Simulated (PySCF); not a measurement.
Unrelated species, one level of theory. Method used: PySCF 2.14.0, density-fitted response routines, TDDFT wB97X-D/def2-SVPD, vertical, gas phase, core orbitals frozen in the response. Geometries: GFN2-xTB; one conformer of each isolated species. Triplets are in the Tamm–Dancoff approximation. 'Strongest' means the level of largest summed f among the lowest 8 singlets; it needn't be the same kind of state in each.

**Question.** Rank by computed lowest singlet excitation energy, lowest first.
A. `FC[C@@H]1CC[SiH2]1`
B. `CCC#CC(N)=O`
C. `CC1=PC(C#N)=CC=C1`
D. `C[C@@H]1[SiH2]C[C@H]1F`
E. `CCCC#N`
F. `C1=NNCC1`
G. `C[C@@H](F)[SiH2][Si@H]([SiH3])S`
H. `C/C([SiH3])=C\CF`

**Answer.** C (4.50 eV), B (5.04 eV), G (5.33 eV), F (5.70 eV), H (6.89 eV), A (7.05 eV), D (7.21 eV), E (7.91 eV).

```csv
SMILES,S1 (eV),first f ≥ 0.01 (nm),gap (eV),f (strongest),f (S1),S1 mainly
Cc1cccc(C#N)p1,4.50,276,8.55,0.48,0.027,H→L (36%)
CCC#CC(N)=O,5.04,201,10.54,0.12,0.000,H→L (95%)
C[C@@H](F)[SiH2][Si@H]([SiH3])S,5.33,214,9.65,0.16,0.005,H→L (86%)
C1=NNCC1,5.70,218,10.12,0.14,0.137,H→L (95%)
C/C([SiH3])=C\CF,6.89,179,10.85,0.48,0.003,H-1→L (93%)
FC[C@@H]1CC[SiH2]1,7.05,176,11.57,0.11,0.022,H→L (59%)
C[C@@H]1[SiH2]C[C@H]1F,7.21,172,11.53,0.07,0.061,H→L (88%)
CCCC#N,7.91,135,13.26,0.02,0.000,H-1→L (16%)
```

H and L stand for HOMO and LUMO.

Mean S1 by what the SMILES shows (count): single bonds only 6.53 eV (3); a double or triple bond but no aromatic ring 6.38 eV (4).

- `Cc1cccc(C#N)p1`: Löwdin shares by element: HOMO carbon 43% or more, phosphorus 30% (atoms not listed hold the other 27%); LUMO carbon 39% or more, phosphorus 30% (atoms not listed hold the other 32%).
- `CCC#CC(N)=O`: Löwdin shares by element: HOMO oxygen 51%, carbon 39% or more; LUMO carbon 58% or more, oxygen 18% (atoms not listed hold the other 23%).
- `C[C@@H](F)[SiH2][Si@H]([SiH3])S`: Löwdin shares by element: HOMO sulfur 67%, silicon 20% or more, hydrogen 6% or more; LUMO silicon 58%, sulfur 11% (atoms not listed hold the other 31%).
- `C1=NNCC1`: Löwdin shares by element: HOMO nitrogen 57%, carbon 26% or more (atoms not listed hold the other 17%); LUMO nitrogen 45%, carbon 38% or more (atoms not listed hold the other 17%).
- `C/C([SiH3])=C\CF`: Löwdin shares by element: HOMO carbon 78% (atoms not listed hold the other 22%); LUMO carbon 67% or more, silicon 9% (atoms not listed hold the other 24%).
- `FC[C@@H]1CC[SiH2]1`: Löwdin shares by element: HOMO carbon 50% or more, silicon 21% (atoms not listed hold the other 29%); LUMO silicon 34%, hydrogen 21% or more, carbon 11% or more (atoms not listed hold the other 34%).
- `C[C@@H]1[SiH2]C[C@H]1F`: Löwdin shares by element: HOMO carbon 54% or more, silicon 22% (atoms not listed hold the other 23%); LUMO silicon 36%, hydrogen 23% or more, carbon 10% or more (atoms not listed hold the other 31%).
- `CCCC#N`: Löwdin shares by element: HOMO carbon 48% or more, nitrogen 40%; LUMO carbon 54% (atoms not listed hold the other 46%).

Timing: 8 timed runs behind this (TDDFT wB97X-D/def2-SVPD; inputs of 11 to 18 atoms) took 18 s to 2.3 min of wall time each (median 50 s), on one thread of Arm Neoverse N1 or Intel Xeon Platinum 8259CL (where recorded). Some hosts were shared with other jobs, which can slow a run.
